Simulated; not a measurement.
Consider the ligand exchange at the Si–C bond: `C=C[SiH](F)Br` + NH₃ → `N[SiH](F)Br` + ethylene.

Isolated molecules relaxed with PBE0-D4/def2-TZVP; ΔE leaves out vibrations. CCSD(T)/CBS adds triple-zeta CCSD(T) − MP2 to the extrapolated MP2 energy (def2 sets, frozen cores). This one scheme is used for every species. Functionals use def2-TZVPP. For Br outer-core shells are correlated without core-valence functions, which leaves a few kJ/mol of doubt a bond. Scalar relativity is left out up to krypton. One conformer a species, not always the lowest.

`C=C[SiH](F)Br`:

Cartesian coordinates in Å:
```
C -0.500 -0.845 -1.231
C -0.299 -0.693 0.076
Si 0.342 0.897 0.738
F -0.683 1.532 1.779
Br 2.237 0.575 1.829
H -0.865 -1.775 -1.656
H -0.306 -0.042 -1.937
H -0.500 -1.524 0.748
H 0.574 1.875 -0.346
```

NH₃:

Z-matrix (Å, degrees):
```
N
H 1 1.013
H 1 1.013 2 107.1
H 1 1.013 2 107.1 3 -114.5
```

`N[SiH](F)Br`:

```xyz
7

N    -0.120    0.599   -0.891
Si    0.108   -0.209    0.570
F    -1.228   -0.465    1.401
Br    0.929   -2.207    0.123
H    -0.423    0.128   -1.727
H    -0.268    1.594   -0.928
H     1.001    0.559    1.452
```

`C=C`:

Cartesian coordinates in Å:
```
C -0.015 -0.344 -0.565
C 0.015 0.344 0.565
H 0.741 -0.212 -1.332
H -0.796 -1.067 -0.772
H -0.741 0.212 1.332
H 0.796 1.067 0.772
```

```csv
level,ΔE (eV)
LDA (SPW92),-0.62
PBE0-D4,-0.59
ωB97X-V,-0.64
B2PLYP,-0.65
BLYP,-0.63
CCSD(T)/def2-TZVPP,-0.62
MP2/def2-QZVPP,-0.62
CCSD/CBS(def2),-0.64
```

Q: What does CCSD(T)/CBS give? (An estimate is asked.)

A: The calculation gave: -0.62 eV. The listed levels differ from it by 0.00, 0.03, -0.02, -0.03, -0.01, 0.00, 0.00, -0.02 eV.

Largest T1 diagnostic among the species: 0.011.

From BLYP to BHLYP (50 % exact exchange), in def2-TZVPP and without D4, ΔE moves by −0.08 eV. Leaving LDA and LC-ωPBE aside and taking each functional with its dispersion term where it has one, the values, not all of them listed here, spread over 0.14 eV, from CAM-B3LYP-D4 to revPBE-D4. LDA lies −0.05 eV from PBE without D4.

CCSD(T)/CBS has its own doubt, a few kJ/mol and more with outer-core shells, so smaller differences from it don't rank the levels.

Wall times of runs on species here (4 to 9 atoms): revPBE-D4/def2-TZVPP single point (4 runs), 0.45 to 3.8 s each on 2 threads; PBE-D4/def2-TZVPP single point (4 runs), 0.65 to 4.7 s each on 2 threads; CAM-B3LYP-D4/def2-TZVPP single point (4 runs), 0.56 to 7.5 s each on 2 threads; wB97X-V/def2-TZVPP single point (4 runs), 1.5 to 13 s each on 2 threads; CCSD(T)/def2-QZVPP single point (3 runs), 7 to 13 s each on 2 threads, plus one NVIDIA H100 GPU for 2 of the runs; PBE0-D4/def2-TZVP vibrational analysis (4 runs), 7.5 s to 1.9 min each on 2 threads, plus one NVIDIA H100 GPU for one of the runs. The processor was AMD EPYC 7R13. The hosts and some GPUs were shared, so the times are rough. The program was a development build.
